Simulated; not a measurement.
Values are calculated unless marked as measured or tabulated.
Species: the antimony ion Sb+. Configuration: [Kr] 4d10 5s2 5p2. Level of theory: Dirac Kohn-Sham, LDA (Slater exchange, Perdew-Wang correlation), spin-unpolarised, spherical densities, finite nucleus; open shells fill j = l - 1/2 first; Fermi nuclear charge, rms radius 4.6802 fm (a radial shooting solver on a logarithmic mesh with Libxc functionals).

Normalised radial functions P(r) = r R(r) (large component), r in bohr:

r           4p1/2
0.001564   0.0048
0.001835   0.0060
0.002137   0.0073
0.002507   0.0092
0.002919   0.0114
0.003425   0.0144
0.003988   0.0180
0.004642   0.0226
0.005448   0.0287
0.006342   0.0361
0.007442   0.0460
0.008664   0.0579
0.01017    0.0736
0.01184    0.0922
0.01389    0.1162
0.01617    0.1439
0.01882    0.1768
0.02209    0.2172
0.02572    0.2606
0.03018    0.3103
0.03513    0.3589
0.04123    0.4070
0.048      0.4441
0.05633    0.4654
0.06557    0.4593
0.07634    0.4178
0.08958    0.3267
0.1043     0.1909
0.1224     0.0002
0.1425    -0.2113
0.1672    -0.4351
0.1946    -0.6086
0.2284    -0.7012
0.2659    -0.6639
0.3096    -0.4845
0.3633    -0.1538
0.4229     0.2489
0.4963     0.6846
0.5778     1.0241
0.678      1.2290
0.7893     1.2502
0.9263     1.1114
1.078      0.8835
1.255      0.6280
1.473      0.3876
1.715      0.2164
2.013      0.1016
2.343      0.0426
2.75       0.0142
3.201      0.0041
3.756      0.0009
4.373      0.0002
5.091      0.0000
5.974      0.0000
6.955      0.0000
8.161      0.0000
9.501      0.0000
11.15      0.0000
12.98      0.0000
15.23      0.0000
17.73      0.0000

4p1/2: eigenvalue -115.75 eV, 2 radial nodes at r = 0.122, 0.386 bohr, <r> = 0.832 bohr, 90 % of the charge inside 1.22 bohr.

Timing: the run behind this needed 0.16 s (wall time) on one thread (processor not recorded).
